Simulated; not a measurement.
At IV, configuration [Hg] 6p2. Method: Dirac Kohn-Sham, XLYP, spin-unpolarised, spherical densities, finite nucleus; open shells fill j = l - 1/2 first; Fermi nuclear charge, rms radius 5.5391 fm; computed with a radial shooting solver on a logarithmic mesh with Libxc functionals.

Normalised radial functions P(r) = r R(r) (large component), r in bohr:

r,5p3/2,5d3/2,5d5/2
0.001451,0.0041,0.0001,0.0000
0.001966,0.0071,0.0002,0.0001
0.002644,0.0122,0.0003,0.0001
0.003583,0.0208,0.0007,0.0003
0.004817,0.0346,0.0014,0.0008
0.006529,0.0571,0.0029,0.0018
0.008778,0.0907,0.0059,0.0040
0.0119,0.1405,0.0123,0.0089
0.01599,0.2041,0.0245,0.0191
0.02168,0.2772,0.0486,0.0398
0.02914,0.3332,0.0907,0.0774
0.03918,0.3315,0.1585,0.1403
0.0531,0.2138,0.2553,0.2336
0.0714,-0.0371,0.3535,0.3340
0.09676,-0.3479,0.3938,0.3869
0.1301,-0.4753,0.2813,0.2969
0.1763,-0.1914,-0.0377,0.0005
0.237,0.3822,-0.4206,-0.3813
0.3213,0.6947,-0.5675,-0.5618
0.4319,0.2494,-0.2323,-0.2757
0.5854,-0.6771,0.4521,0.3826
0.787,-1.2253,0.9897,0.9403
1.067,-1.0413,1.0570,1.0544
1.434,-0.5278,0.7373,0.7663
1.928,-0.1610,0.3535,0.3845
2.613,-0.0256,0.1073,0.1235
3.513,-0.0020,0.0197,0.0244
4.761,-0.0001,0.0017,0.0023
6.401,0.0000,0.0001,0.0001

5p3/2: eigenvalue -137.63 eV, 3 radial nodes at r = 0.0688, 0.196, 0.471 bohr, <r> = 0.920 bohr, 90 % of the charge inside 1.32 bohr. 5d3/2: eigenvalue -70.504 eV, 2 radial nodes at r = 0.171, 0.483 bohr, <r> = 1.10 bohr, 90 % of the charge inside 1.62 bohr. 5d5/2: eigenvalue -66.548 eV, 2 radial nodes at r = 0.176, 0.496 bohr, <r> = 1.13 bohr, 90 % of the charge inside 1.68 bohr.

Timing: the calculation behind this took 0.23 s on one thread of Arm Neoverse N1. The host was shared with other jobs, which can slow a run.
